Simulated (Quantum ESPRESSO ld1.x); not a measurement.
All-electron atom: At4+ in [Hg] 6p1. Method: Dirac Kohn-Sham, relativistic LDA (MacDonald-Vosko exchange, VWN5 correlation), spin-unpolarised, spherical densities, point nucleus; open shells are shared between the two j in proportion to 2j + 1; computed with ld1.x of Quantum ESPRESSO 7.5.

Unscreened Slater integrals over Kohn-Sham orbitals (hartree). Large and small components are both included. Empty in this configuration: 7s1/2.

| integral | value |
|---|---|
| F0(6p3/2,6p3/2) | 0.40466 |
| F2(6p3/2,6p3/2) | 0.22388 |
| F0(6p3/2,6p1/2) | 0.42165 |
| G2(6p3/2,6p1/2) | 0.22523 |
| F0(6p3/2,6s1/2) | 0.44074 |
| G1(6p3/2,6s1/2) | 0.27003 |
| F0(6p3/2,5d5/2) | 0.48961 |
| F2(6p3/2,5d5/2) | 0.16649 |
| G1(6p3/2,5d5/2) | 0.056926 |
| G3(6p3/2,5d5/2) | 0.052397 |
| F0(6p3/2,7s1/2) | 0.28945 |
| G1(6p3/2,7s1/2) | 0.040103 |
| F0(6p1/2,6p1/2) | 0.44229 |
| F0(6p1/2,6s1/2) | 0.46595 |
| G1(6p1/2,6s1/2) | 0.31909 |
| F0(6p1/2,5d5/2) | 0.52806 |
| G3(6p1/2,5d5/2) | 0.073916 |
| F0(6p1/2,7s1/2) | 0.29465 |
| G1(6p1/2,7s1/2) | 0.030331 |
| F0(6s1/2,6s1/2) | 0.49558 |
| F0(6s1/2,5d5/2) | 0.57874 |
| G2(6s1/2,5d5/2) | 0.11970 |
| F0(6s1/2,7s1/2) | 0.30072 |
| G0(6s1/2,7s1/2) | 0.018822 |
| F0(5d5/2,5d5/2) | 0.80061 |
| F2(5d5/2,5d5/2) | 0.42258 |
| F4(5d5/2,5d5/2) | 0.28479 |
| F0(5d5/2,7s1/2) | 0.31990 |
| G2(5d5/2,7s1/2) | 0.019916 |
| F0(7s1/2,7s1/2) | 0.24704 |

Cost: the calculation behind this took 1.8 s of wall time on one thread of Intel Xeon at 2.6 GHz. The host was shared with other jobs, which can slow a run.
